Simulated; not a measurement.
Species: Cl+. Configuration: [Ne] 3s2 3p4.

Method: scalar-relativistic Kohn-Sham, SCAN, spin-unpolarised, spherical densities, finite nucleus; meta-GGA in the generalised Kohn-Sham scheme; Fermi nuclear charge, rms radius 3.3654 fm; computed with a radial shooting solver on a logarithmic mesh with Libxc functionals.

Energy parts (eV):
total: -12548.033
kinetic: 12605.671
electron-nucleus: -29729.877
Hartree: 5336.169
exchange-correlation: -759.997

Orbitals (lengths in bohr, moments of r in powers of bohr):
| orbital | occ. | eigenvalue (eV) | <r^4> |
|---|---|---|---|
| 1s | 2 | -2779.071 | 0.0003215 |
| 2s | 2 | -270.9759 | 0.09732 |
| 2p | 6 | -207.7924 | 0.08993 |
| 3s | 2 | -33.0630 | 10.97 |
| 3p | 4 | -19.7346 | 20.54 |

The highest occupied level is 3p at -19.735 eV. The density falls to 0.001 e/bohr^3 at r = 3.55 bohr.

Run time: the run behind this took 0.12 s on one thread (processor not recorded).
